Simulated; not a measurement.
Reactions of C$_{2}$H$_{6}$FGaO (`C[O][Ga]([CH3])[F]`).

Gas-phase electronic energies from the program, PBE0-D4/def2-TZVP geometries. CBS: MP2 limit from def2 TZ/QZ plus the TZ coupled-cluster correction, frozen cores. This one scheme is used for every species, atoms too. Functionals use def2-TZVPP. Open shells (•) are unrestricted, without spin–orbit coupling. Spin–orbit coupling would lower the free atoms: a little for F. Bonds to Ga are less sure, by a few kJ/mol each and by 10 to 20 or more in all where they break to atoms, as the def2 sets lack core-valence functions. Scalar relativity is left out up to krypton. Each species was taken in one conformer, which may not be the lowest.

| reaction | PBE-D4 (kJ/mol) | CCSD(T)/CBS(def2) (kJ/mol) |
| --- | --- | --- |
| `C[O][Ga]([CH3])[F]` + H₂ → `[CH3][GaH][F]` + CH₃OH | 36 | 40 |
| `C[O][Ga]([CH3])[F]` + H–F → `C[O][Ga]([F])[F]` + CH₄ | -70 | -67 |
| `C[O][Ga]([CH3])[F]` + H₂S → `[CH3][Ga]([F])[SH]` + CH₃OH | -43 | -38 |
| `C[O][Ga]([CH3])[F]` + NH₃ → `C[O][Ga]([NH2])[F]` + CH₄ | -36 | -42 |
| `C[O][Ga]([CH3])[F]` + `C=NC(N)(F)F` → `C[O][Ga]([F])[F]` + `C=NC(C)(N)F` | -57 | -69 |
| `C[O][Ga]([CH3])[F]` + `O[Si](F)(F)[SiH3]` → `[CH3][Ga]([F])[SiH3]` + `CO[Si](O)(F)F` | -76 | -87 |
| `C[O][Ga]([CH3])[F]` → F• + `C[O][Ga][CH3]`• | 550 | 566 |
| `C[O][Ga]([CH3])[F]` + H₂S → `C[O][Ga]([CH3])[SH]` + H–F | -7 | -9 |
| `C[O][Ga]([CH3])[F]` + H–F → `[CH3][Ga]([F])[F]` + CH₃OH | -37 | -31 |
| `C[O][Ga]([CH3])[F]` + `F[SiH2]CS` → `C[O][Ga]([CH3])[SH]` + `FC[SiH2]F` | 51 | 59 |

Largest T1 diagnostic: 0.016, for `C[O][Ga][CH3]`•.

Wall times of runs on species here (2 to 13 atoms): PBE-D4/def2-TZVPP single point (21 runs), 0.1 to 16 s each on 2 to 4 threads, plus one NVIDIA H100 GPU for one of the runs; PBE0-D4/def2-TZVP vibrational analysis (18 runs), 0.15 s to 5.2 min each on 2 to 4 threads, plus one NVIDIA H100 GPU for 3 of the runs. They ran on various AMD EPYC and Arm Neoverse processors (where recorded). Some hosts and some GPUs were shared with other jobs. The program was a development build.
